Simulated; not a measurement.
Gas-phase electronic energies from the program, PBE0-D4/def2-TZVP geometries. CCSD(T)/CBS adds triple-zeta CCSD(T) − MP2 to the extrapolated MP2 energy (def2 sets, frozen cores). This one scheme is used for every species. Functionals use def2-TZVPP. B3LYP here is the variant with VWN-RPA as its local correlation; programs differ in this. One conformer a species, not always the lowest.

Reaction (ligand exchange at a B–O bond): `BO[SiH2]B` + `C=C=N` → `BN=C=C` + `B[SiH2]O`

`BO[SiH2]B`:

Cartesian coordinates in Å:
```
B 1.864 -0.501 0.989
O 0.606 -0.748 0.583
Si -0.286 -0.184 -0.705
B -1.962 0.756 -0.145
H 2.560 0.260 0.367
H 2.258 -1.055 1.977
H 0.561 0.737 -1.521
H -0.632 -1.367 -1.542
H -2.697 1.164 -0.997
H -2.271 0.938 0.994
```

`C=C=N`:

```xyz
6

C    -0.730   -0.324   -0.551
C     0.341    0.052    0.094
N     1.402    0.351    0.611
H    -1.190   -1.278   -0.332
H    -1.169    0.321   -1.300
H     1.346    0.878    1.480
```

`BN=C=C`:

Cartesian coordinates in Å:
```
B 1.574 0.104 -1.134
N 0.458 0.030 -0.330
C -0.510 -0.034 0.368
C -1.571 -0.104 1.132
H 2.644 -0.099 -0.645
H 1.427 0.368 -2.290
H -1.469 -0.341 2.182
H -2.553 0.075 0.717
```

`B[SiH2]O`:

Z-matrix (Å, degrees):
```
Si
O 1 1.655
B 1 2.005 2 116.3
H 1 1.500 2 111.2 3 -120.2
H 1 1.486 2 105.1 3 123.8
H 2 0.958 1 117.3 3 44.7
H 3 1.197 1 119.0 2 169.2
H 3 1.197 1 124.0 2 -13.6
```

```tsv
level	ΔE (kJ/mol)
CAM-B3LYP-D4	15.8
ωB97X-V	21.0
PBE	0.2
B3LYP	8.8
r2SCAN0	10.3
RPA@PBE/def2-TZVPP	26.6
MP2/def2-QZVPP	15.3
MP2/CBS(def2)	14.3
```

(1) What does CCSD(T)/CBS give? (An estimate is asked.)

(2) What do rigid-rotor, harmonic-oscillator terms from PBE0-D4/def2-TZVP frequencies (298.15 K, 1 bar) make of the CCSD(T)/CBS value? (An estimate is asked.)

Largest T1 diagnostic among the species: 0.017.

Results:

(1) Computed: +18.2 kJ/mol. The listed levels differ from it by -2.4, 2.8, -18.0, -9.4, -7.9, 8.4, -2.9, -3.9 kJ/mol.

(2) Computed: ΔZPE = -0.6 kJ/mol, ΔH = +17.7 kJ/mol, ΔS = -6 J/(mol·K), ΔG = +19.6 kJ/mol.

From BLYP to BHLYP (50 % exact exchange), in def2-TZVPP and without D4, ΔE moves by +11.8 kJ/mol. Leaving LDA and LC-ωPBE aside and taking each functional with its dispersion term where it has one, the values, not all of them listed here, spread over 19.9 kJ/mol, from PBE-D4 to ωB97X-V. LDA lies −5.7 kJ/mol from PBE without D4. At CCSD(T), def2-SVP lies +6.7 kJ/mol from the extrapolated value and def2-TZVPP +1.8 kJ/mol.

CCSD(T)/CBS has its own doubt, a few kJ/mol and more with outer-core shells, so smaller differences from it don't rank the levels.

Wall-clock times of runs on species here (6 to 10 atoms): CCSD(T)/def2-SVP single point (4 runs), 0.4 to 3.1 s each on 2 to 4 threads; PBE-D4/def2-TZVPP single point (4 runs), 0.6 to 3 s each on 2 to 4 threads; CAM-B3LYP-D4/def2-TZVPP single point (4 runs), 0.65 to 3.7 s each on 2 to 4 threads; MP2/def2-QZVPP single point (3 runs), 9.5 to 24 s each on 2 threads; CCSD(T)/def2-TZVPP single point (4 runs), 4.2 to 84 s each on 2 to 4 threads; PBE0-D4/def2-TZVP vibrational analysis (4 runs), 15 s to 2.2 min each on 2 to 4 threads. The processor was Arm Neoverse V2. The hosts were shared with other jobs. The program was a development build.
